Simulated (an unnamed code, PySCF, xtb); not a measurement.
Dimer: NH3 (SMILES N) (first 4 atoms) with CHF3 (SMILES FC(F)F); geometry from B3LYP-D3(BJ)/def2-TZVP, rigid monomers moved along the line of their centres of mass till N1···H9 is 4.07 Å.
(charge 0, multiplicity 1):
```
atom    x (Å)    y (Å)    z (Å)
----  -------  -------  -------
N     -0.0733  -0.1000   0.0294
H      0.7195  -0.6063  -0.3493
H     -0.9114  -0.5810  -0.2784
H     -0.0779   0.8174  -0.4029
F      1.3581   0.5879   5.5958
C      0.1350   0.2106   5.1799
F     -0.7547   1.1074   5.6441
F     -0.1447  -0.9793   5.7432
H      0.0942   0.1468   4.0904
```

Monomers are frozen at their geometry in the pair; levels with a basis set take the counterpoise correction.

Cores are frozen in the correlated methods. CBS: X⁻³ extrapolation of the correlation energy, Hartree–Fock from the larger set.

Programs: the unnamed code with Gaussian orbitals; PySCF for the dispersion terms; xtb for the GFN methods.

Question: What is the computed interaction energy (r2SCAN-D3(BJ)/def2-TZVPPD)?

Answer: -51 meV

Question: Estimate the interaction energy that MP2/CBS(aug-cc-pVDZ, aug-cc-pVTZ) + ΔCCSD(T)/aug-cc-pVDZ returns for this input.

Answer: -55 meV

Question: Give the interaction energy at the level GFN-FF.

Answer: -34 meV
